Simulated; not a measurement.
Species: the lawrencium ion Lr68+. Configuration: [Ar] 3d10 4s2 4p5.

Method: scalar-relativistic Kohn-Sham, PBE, spin-unpolarised, spherical densities, point nucleus; computed with a radial shooting solver on a logarithmic mesh with Libxc functionals.

Energy parts (Ry):
total: -66829.5302
kinetic: 85715.7677
electron-nucleus: -162137.5256
Hartree: 10396.7622
exchange-correlation: -804.5345

Orbitals (lengths in bohr, moments of r in powers of bohr; r(90%) holds 90 % of the orbital's charge):
orbital	occ.	eigenvalue (Ry)	<1/r>	<r^2>	r(90%)
1s	2	-11668.38	154.8	0.0001855	0.0214
2s	2	-2541.244	36.52	0.002724	0.0750
2p	6	-2072.891	28.03	0.002630	0.0759
3s	2	-887.8084	13.44	0.01711	0.179
3p	6	-759.4552	11.12	0.01917	0.192
3d	10	-672.5024	10.16	0.01593	0.180
4s	2	-428.4304	6.476	0.06667	0.345
4p	5	-381.0085	5.618	0.07614	0.370
4d	0	-346.3499	5.197	0.07524	0.372
5s	0	-251.2329	3.774	0.1882	0.569

The highest occupied level is 4p at -5183.9 eV. Summed over all electrons, <r^2> = 0.8442 bohr^2, which gives a Langevin (diamagnetic) susceptibility term of -0.669 x 10^-6 cm^3/mol. The density falls to 0.001 e/bohr^3 at r = 0.69 bohr. For comparison, the ionisation energy in NIST's Atomic Spectra Database is 5070 eV (theoretical). In exact Kohn-Sham theory the highest level is minus the ionisation energy, but local and semilocal functionals leave it too shallow, through self-interaction and a potential that decays too fast; potentials with the right tail come closer.

Beside tabulated values, note that spin-unpolarised runs miss the spin-polarisation part of the exchange energy of open shells, and scalar-relativistic runs lack spin-orbit coupling.

The run behind this took 0.1 s on one thread (processor not recorded).
